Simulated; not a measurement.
All-electron atom: Ru+ in [Kr] 4d7.

Method: scalar-relativistic Kohn-Sham, exchange-only B88, spin-polarised, spherical densities, finite nucleus; open shells are filled with parallel spins first (spin-orbit coupling, left out, can overturn this in heavy ions); Fermi nuclear charge, rms radius 4.4809 fm; computed with a radial shooting solver on a logarithmic mesh with Libxc functionals.

Energy parts (eV):
part                   energy
total             -123236.542
kinetic            127490.501
electron-nucleus  -297061.020
Hartree             49916.067
exchange            -3582.090

Orbitals (lengths in bohr, moments of r in powers of bohr; <r^-3> diverges for s and p1/2; r(90%) holds 90 % of the orbital's charge):
orbital  occ.  eigenvalue (eV)  r(90%)  <r^-3>
1s up       1        -21947.04  0.0599       -
1s down     1        -21947.04  0.0599       -
2s up       1        -3160.978   0.225       -
2s down     1        -3160.581   0.225       -
2p up       3        -2832.016   0.207    3001
2p down     3        -2831.718   0.207    3002
3s up       1        -561.5021   0.594       -
3s down     1        -561.2852   0.594       -
3p up       3        -453.4381   0.608   514.9
3p down     3        -453.1920   0.608   514.8
3d up       5        -279.4713   0.612   69.38
3d down     5        -279.0945   0.611   69.37
4s up       1         -83.6221    1.49       -
4s down     1         -81.5518    1.48       -
4p up       3         -53.7564    1.68   78.20
4p down     3         -51.5347    1.67   79.22
4d up       5         -12.5385    2.66   5.436
4d down     2         -10.3010    2.78   5.316
5s up       0         -10.4386    4.49       -
5s down     0          -9.2157    4.77       -
5p up       0          -5.9962    5.96   5.005
5p down     0          -5.2858    6.47   3.883

The highest occupied level is 4d down at -10.301 eV. The configuration is held as typed, so some empty levels lie below it. The electron density at the nucleus is 1.125e+05 e/bohr^3 (large components only). Summed over all electrons, <r^2> = 38.22 bohr^2, which gives a Langevin (diamagnetic) susceptibility term of -30.3 x 10^-6 cm^3/mol. Spin moment in Bohr magnetons: 3.

The run behind this took 0.24 s of wall time on one thread (processor not recorded).
